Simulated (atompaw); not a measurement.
## francium (Fr): PAW (atompaw) pseudisation with PBE, scalar-relativistic reference atom.

Fr (Z = 87), PAW, made with atompaw 4.2.0.5 (PBE, scalar-relativistic). Core [Xe] 4f14 5d10, reference 6s2 6p6 7s1 7p0. Waves: 6s (bound): rc 2.05 bohr; 7s (bound): rc 3.00 bohr; 6p (bound): rc 3.00 bohr; 7p (bound, empty): rc 3.00 bohr; 6d channel at 0.05 Ry: rc 3.00 bohr. Local part: troulliermartins scheme with l = 3 at 0 Ry, radius 2.75 bohr. Core correction: smooth core density matched at 2.10 bohr. Augmentation charge: sinc compensation charge, radius 2.20 bohr; PAW radius 3.00 bohr; waves and projectors: custom rrkj gramschmidtortho.

* Cutoffs needed: 15 Ry and 18 Ry (the cutoffs (Ry, on a coarse ladder) from which the occupation-weighted sum of valence levels, in a spherical-Bessel basis at the reference potential, stays within 10 and 1 mRy of its value at 400 Ry)
* Ghost test: ghost state, extra bound levels that the all-electron valence spectrum of the same l lacks: s at -51.7 eV; a true bound ghost makes a file unfit for plane-wave use (spherical-Bessel basis up to 400 Ry, 20 bohr box)
* Lowest eigenvalue of the overlap operator: 0.09 (s channel)
* Overlap eigenvalues printed by atompaw (projector basis): 0.0887, 0.601, 2.75, 10.3, 19.6
* Share of each valence orbital outside the PAW sphere: 6s 3 %, 7s 93 %, 6p 16 %, 7p 98 %

The atompaw run behind this took 2 min on one thread (processor not recorded).
